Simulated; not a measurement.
Values are calculated unless marked as measured or tabulated.
All-electron atom: the nobelium ion No29+ in [Xe] 4f14 5d5 (the NIST ground configuration). Level of theory: scalar-relativistic Kohn-Sham, exchange-only LDA, spin-polarised, spherical densities, point nucleus; open shells are filled with parallel spins first (spin-orbit coupling, left out, can overturn this in heavy ions) (a radial shooting solver on a logarithmic mesh with Libxc functionals).

Radial electron density D(r) = 4 pi r^2 rho(r):

r (bohr),D(r) (e/bohr),spin D(r)
0.001287,52.30,-0.000804
0.001475,60.26,-0.000916
0.00169,69.02,-0.00104
0.001936,78.54,-0.00116
0.002218,88.69,-0.00129
0.002541,99.29,-0.00141
0.002911,110.1,-0.00153
0.003336,120.7,-0.00164
0.003821,130.6,-0.00172
0.004413,139.9,-0.00178
0.005056,146.8,-0.00180
0.005793,151.4,-0.00178
0.006637,153.3,-0.00170
0.007604,152.4,-0.00154
0.008711,148.8,-0.00120
0.009981,143.5,-0.000521
0.01143,137.6,0.000903
0.0131,133.1,0.00387
0.01501,132.0,0.00992
0.0172,136.1,0.0218
0.01986,147.0,0.0460
0.02275,162.7,0.0879
0.02607,180.8,0.160
0.02986,196.9,0.277
0.03421,206.2,0.458
0.0392,205.2,0.717
0.04491,194.2,1.06
0.05145,178.4,1.46
0.05895,165.9,1.87
0.06753,164.4,2.16
0.07799,176.5,2.19
0.08936,193.4,1.84
0.1024,202.4,1.14
0.1173,193.5,0.359
0.1344,168.5,-0.0368
0.154,141.6,0.410
0.1764,129.0,1.76
0.2021,135.1,3.39
0.2315,147.4,4.18
0.2652,147.5,3.36
0.3039,127.3,1.37
0.3509,93.53,-0.0406
0.4021,66.01,1.20
0.4606,50.65,5.09
0.5278,43.29,9.50
0.6046,35.95,11.7
0.6927,25.42,10.4
0.7936,14.31,6.92
0.9093,6.191,3.44
1.042,1.998,1.25
1.193,0.4666,0.324
1.378,0.06741,0.0516
1.579,0.007125,0.00588
1.809,0.0004735,0.000415

D(r) has 4 maxima, at r = 0.00680, 0.0362, 0.103, 0.249 bohr, and minima at 0.0145, 0.0639, 0.179 bohr, inside which lie 1.81, 10.64, 30.17 electrons.

The run behind this needed 0.32 s of wall time on one thread (processor not recorded).
